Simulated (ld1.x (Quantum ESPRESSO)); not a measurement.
PBE TM semilocal dataset for Po, scalar-relativistic all-electron reference.

```
Element                 : polonium
Generator               : ld1.x (Quantum ESPRESSO) 7.5
Type                    : norm-conserving Troullier–Martins (semilocal form)
Functional              : PBE
Relativity              : scalar-relativistic
Frozen core             : [Xe] 4f14 5d10
Valence charge          : 6
Reference configuration : 6s2 6p3 (charge +1)
Partial waves           : 6s (bound): rc 1.65 bohr; 6d channel at 0.2 Ry: rc 1.80 bohr; 6p (bound): rc 2.15 bohr
Local potential         : the p channel
Core correction         : a·sin(br)/r model core inside 1.25 bohr
```

- Cutoffs needed: 35 Ry and 70 Ry (the cutoffs (Ry, on a coarse ladder) from which the occupation-weighted sum of valence levels, in a spherical-Bessel basis at the reference potential, stays within 10 and 1 mRy of its value at 400 Ry)
- Ghost test: no extra level below or beside the all-electron valence levels (s, d, p tested); the semilocal form is local in each channel, so this says nothing of the separable form that plane-wave codes build from it (spherical-Bessel basis up to 400 Ry, 20 bohr box)
- Largest excitation error: -328 meV (all-electron minus pseudo) for 6s2 6p0, out of 7 test configurations

Run time: the run behind this took 1.6 s on one thread (processor not recorded).
